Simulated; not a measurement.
The gradient vanishes at this geometry of C2H8Ge2 (drawn as [GeH3]/[CH]=[CH]/[GeH3]).

```xyz
12

Ge     2.3634     0.2917    -0.0638
C      0.4517     0.1884    -0.4406
C     -0.4604    -0.1924     0.4512
Ge    -2.3625    -0.2906     0.0603
H      2.8987    -1.0895     0.3516
H      3.1160     0.7659    -1.3177
H      2.6263     1.2812     1.0845
H      0.1307     0.4621    -1.4451
H     -0.1467    -0.4678     1.4583
H     -3.1542     0.6401     0.9965
H     -2.8818    -1.7251     0.2651
H     -2.5812     0.1359    -1.4005
```
Charge 0, spin multiplicity 1.

Minimum or saddle, according to PBE0/def2-TZVP, restricted?

First-order saddle, 115i cm⁻¹. Harmonic wavenumbers (cm⁻¹): 115i, 113, 129, 142, 182, 485, 504, 582, 592, 644, 750, 769 (the lowest ones). The lowest imaginary mode moves mainly H6, H7, H5, H9, H8. Stepping along it and relaxing lowers the energy by 0.047 eV: the bonds are kept (that point against this one: another conformation, C–C–Ge–H torsions 0/120° against 0/60/120/180°), and the point group is then C2h (minimum).
